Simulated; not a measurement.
A geometry relaxed with PBE0-D3(BJ)/def2-TZVPD, charge -1, multiplicity 3:

```xyz
8

C     -1.8073     0.1219     0.0007
Al    -0.0609     0.4469    -0.9611
Al     2.2087    -0.1163    -0.0717
H     -2.4588    -0.5488    -0.5716
H     -1.6382    -0.3320     0.9846
H     -2.3601     1.0563     0.1518
H      3.5728     0.1743    -0.9033
H      2.5438    -0.8023     1.3706
```

Q: Write the SMILES and the bond lengths and angles.

A: `[CH3][Al-][AlH2]`
Bonded distances (Å): C1–Al2 2.020, C1–H4 1.096, C1–H5 1.097, C1–H6 1.096, Al2–Al3 2.502, Al3–H7 1.624, Al3–H8 1.632. Angles (°): Al2–C1–H4 111.3, Al2–C1–H5 111.1, Al2–C1–H6 111.4, H4–C1–H5 107.9, H4–C1–H6 107.1, H5–C1–H6 107.9, C1–Al2–Al3 125.4, Al2–Al3–H7 122.7, Al2–Al3–H8 126.5, H7–Al3–H8 110.8.
